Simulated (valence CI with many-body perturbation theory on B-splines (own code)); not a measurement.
# Sensitivity of CI+MBPT for Lv⁷⁷⁺

Calculated by relativistic CI+MBPT: three valence electrons over a frozen Dirac-Fock core [Kr], radial functions for each j: 6 s, 6 p, 5 d, 5 f, 1 g, with the one-electron correlation potential Σ1 (screened to all orders), the two-electron term Σ2, the three-electron term Σ3, Breit, model QED; selected single and double excitations, second order for the rest, scaled by the run's own slope (own B-spline code, finite nucleus).

The last digits are not significant, and no measured levels were compared; by estimate large intervals hold to a few tenths of a per cent, small ones and those within an open d or f shell to about a per cent. The list stops below the first excitations out of the core. Only levels of the ground parity were solved; by the run's estimate the other parity begins above the list, which can be wrong where configurations are misplaced. The start configuration was taken from a lighter ion of the sequence.

The reference run has the lowest level (4d3/2^3) J=3/2 and an ionisation energy of 6290.43 eV. Its largest variational space holds 2131 state functions.

Levels are named by their leading jj configuration (3d3/2^4 stands for four electrons in 3d with j = 3/2), which in mixed levels can hold well under half, so a name can repeat and another be missing. Letters in brackets count levels of one name in rising energy.

Changed runs:
A. Breit term on → off
B. QED terms on → off; hole-hole ladder in Σ2 on → off
C. orbitals per symmetry with explicit Σ2 and valence Breit (the others get mean screening factors) 5 → 1
D. Davidson tolerance 2e-05 → 0.03 (bad on purpose)

Excitation energies of the reference run in cm⁻¹, and shifts in cm⁻¹:

| Level | Reference | A | B | C | D |
| --- | --- | --- | --- | --- | --- |
| (4d3/2^2 4d5/2) J=5/2 [a] | 1485830 | +22110 | -5269 | -8.8 | 0 |
| (4d3/2^2 4d5/2) J=3/2 | 1516800 | +20877 | -4552 | -2.5 | 0 |
| (4d3/2^2 4d5/2) J=9/2 | 1544980 | +28271 | -6521 | -22 | 0 |
| (4d3/2^2 4d5/2) J=7/2 | 1550830 | +26123 | -5340 | -15 | 0 |
| (4d3/2^2 4d5/2) J=1/2 | 1550840 | +21649 | -3495 | -1.4 | 0 |
| (4d3/2^2 4d5/2) J=5/2 [b] | 1698470 | +21135 | -996 | +129 | +0.1 |
| Ionisation energy (eV) | 6290.43 | +7.75 | -0.78 | +0.032 | 0 |

Run times: 5 timed runs behind this took 14 to 21 s of wall time each (median 21 s), on one thread of AMD EPYC 9R45 (Zen 5). The hosts were shared with other jobs.
